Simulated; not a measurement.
Input (r2SCAN/def2-TZVPD):

Input:
```yaml
crystal:
  periodic: [false, false, false]
  atoms:
    - {symbol: C, position_ang: [-0.05325798, 1.56288294, 0.21977705]}
    - {symbol: C, position_ang: [-0.40980896, 0.08480291, 0.25930687]}
    - {symbol: C, position_ang: [-1.71775829, -0.22871434, -0.44000999]}
    - {symbol: O, position_ang: [0.60725214, -0.69073573, -0.39973606]}
    - {symbol: C, position_ang: [1.75379242, -0.88129556, 0.29015315]}
    - {symbol: H, position_ang: [0.91243860, 1.74031365, 0.69347775]}
    - {symbol: H, position_ang: [-0.80975672, 2.14958304, 0.74400018]}
    - {symbol: H, position_ang: [0.00078800, 1.90948661, -0.81389437]}
    - {symbol: H, position_ang: [-0.45906921, -0.25306841, 1.30230955]}
    - {symbol: H, position_ang: [-1.66413917, 0.06569161, -1.48955737]}
    - {symbol: H, position_ang: [-1.93516915, -1.29573738, -0.39153000]}
    - {symbol: H, position_ang: [-2.53777583, 0.31620600, 0.02988877]}
    - {symbol: H, position_ang: [2.48038015, -1.48993304, -0.22602373]}
    - {symbol: H, position_ang: [1.71648291, -0.84271200, 1.37385529]}
basis:
  gaussian:
    orbitals: def2-TZVPD
hamiltonian:
  xc: {name: r2SCAN}
magnetization: {spin_polarized: true, initial_magnetization: 1}
output: {forces: true}
```

Output:

```
Functional definition: r2SCAN
integrals: 0.19 GiB planned
1339 factors; their error is unknown
0.43 GiB of the device are held for the grids
1.46 GiB of device memory are held for the factors and their scratch space
mean field: 1.88 GiB planned
mean field evaluation 1: about -6326.7181 eV, gradient 5.2e1 eV
mean field evaluation 2: about -6317.9952 eV, gradient 6.5e1 eV
mean field evaluation 4: about -6338.9149 eV, gradient 5.6e0 eV
mean field evaluation 8: about -6339.0326 eV, gradient 1.9e-1 eV
mean field evaluation 16: about -6338.9694 eV, gradient 5.1e-4 eV
mean field -6338.96938339 eV, -232.9528281319 hartree, gradient 4.5e-5 eV, S^2 0.755907; 0 other end points of the search recorded, 0 dependent functions left out
the calculation of the forces begins
reference -6338.96940237 eV, -232.9528288295 hartree; 21, 20 occupied and 248, 249 virtual orbitals, 1339 factors
Total energy: -6338.96940237 eV, -232.9528288295 hartree
Atom 0 at    -0.053258     1.562883     0.219777 Å, force    -0.026883    -0.097594    -0.011103 eV/Å
Atom 1 at    -0.409809     0.084803     0.259307 Å, force    -0.027644     0.097239    -0.022239 eV/Å
Atom 2 at    -1.717758    -0.228714    -0.440010 Å, force     0.093553     0.015117     0.028540 eV/Å
Atom 3 at     0.607252    -0.690736    -0.399736 Å, force    -0.099597    -0.042172    -0.183269 eV/Å
Atom 4 at     1.753792    -0.881296     0.290153 Å, force     0.010448     0.043813     0.074690 eV/Å
Atom 5 at     0.912439     1.740314     0.693478 Å, force     0.047636    -0.001545     0.026156 eV/Å
Atom 6 at    -0.809757     2.149583     0.744000 Å, force    -0.027345     0.017585     0.018680 eV/Å
Atom 7 at     0.000788     1.909487    -0.813894 Å, force    -0.004110     0.003757    -0.045806 eV/Å
Atom 8 at    -0.459069    -0.253068     1.302310 Å, force     0.005503    -0.036014     0.095817 eV/Å
Atom 9 at    -1.664139     0.065692    -1.489557 Å, force     0.012450     0.018470    -0.038924 eV/Å
Atom 10 at    -1.935169    -1.295737    -0.391530 Å, force    -0.002850    -0.039348     0.003429 eV/Å
Atom 11 at    -2.537776     0.316206     0.029889 Å, force    -0.013802     0.023186     0.019142 eV/Å
Atom 12 at     2.480380    -1.489933    -0.226024 Å, force     0.035393    -0.020083    -0.042358 eV/Å
Atom 13 at     1.716483    -0.842712     1.373855 Å, force    -0.002751     0.017589     0.077244 eV/Å
Dipole moment:    -0.200477     0.109161     0.181476 e Å
```

It need not be the lowest isomer of its formula.
